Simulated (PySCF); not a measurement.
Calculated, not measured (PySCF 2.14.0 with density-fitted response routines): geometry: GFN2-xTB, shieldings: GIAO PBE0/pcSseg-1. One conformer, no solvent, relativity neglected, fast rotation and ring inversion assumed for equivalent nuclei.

Shifts are taken against calculated references (same method and geometry level): $^{1}$H and $^{13}$C against TMS. Shifts are as computed. Against solution values, carbons near 30 ppm lie about +3 ppm off and those near 130 ppm about +5 ppm; carbons on Cl a further +6 ppm. Of 1211 compounds with measured shifts, 218 miss one by over three times the rms of a fit or turn the order of signals round; such compounds aren't used in these exercises. Carbons bonded to Cl come out too deshielded.

Problem. Order these molecules by the shift of their most shielded carbon-bound hydrogen, lowest δ first.
A. C=C(C)C#CC=O
B. Fc1ccccc1Cl
C. Cc1cpc(Cl)pc1C
D. CC(C)[C@H](C)Cl

Solution. D (0.94 ppm, hydrogen on a methyl carbon), A (2.10 ppm, hydrogen on an allylic methyl carbon), C (2.58 ppm, hydrogen on a methyl carbon on an aromatic ring), B (7.36 ppm, hydrogen on an aromatic CH).

Problem. Order these molecules by the shift of their most shielded carbon, lowest δ first.
A. CC(C)[C@H](C)Cl
B. C=C(C)C#CC=O
C. Fc1ccccc1Cl

Solution. A (21.7 ppm, methyl carbon), B (26.0 ppm, allylic methyl carbon), C (122.8 ppm, aromatic CH).

Problem. How many $^{13}$C and $^{1}$H signals does each give (equivalence by symmetry and fast rotation, but not about amide C–N or C=N bonds)? `Fc1ccccc1Cl`, `C=C(C)C#CC=O`, `CC(C)[C@H](C)Cl`, `Cc1cpc(Cl)pc1C`

Solution. Fc1ccccc1Cl: 6 C, 4 H; C=C(C)C#CC=O: 6 C, 4 H; CC(C)[C@H](C)Cl: 5 C, 5 H; Cc1cpc(Cl)pc1C: 6 C, 3 H.

Time and hardware: 4 timed runs behind this (PBE0/pcSseg-1 NMR shielding; inputs of 12 to 17 atoms) took 15 to 36 s of wall time each, on one thread of Arm Neoverse V1 or Arm Neoverse V2 (where recorded). Some hosts were shared, so the times are rough.
